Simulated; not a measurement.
Harmonic frequencies (cm⁻¹) at PBE0-D4/def2-TZVP from the program: 67, 93, 120, 149, 228, 289, 312, 347, 397, 439, 581, 650, 660, 706, 725, 823, 905, 1328, 1550, 2938, 3123, 3601, 3713, 3956.

Each molecule was computed in one conformer, which needn't be the lowest.

Task: Which molecule is it?
A. `C1=C[SiH2]OC1`
B. `OB[CH2][AlH2]`
C. `C[SiH2]BO`
D. `[NH2][Ga]1[CH2][Al]1[OH]`

Result: D.

Wall-clock times of runs on species here: PBE0-D4/def2-TZVP vibrational analysis (4 runs), 96 s to 2.9 min each. They ran on 2 to 4 threads of Arm Neoverse V1 or Intel Xeon 6975P-C. Shared hosts; development build.
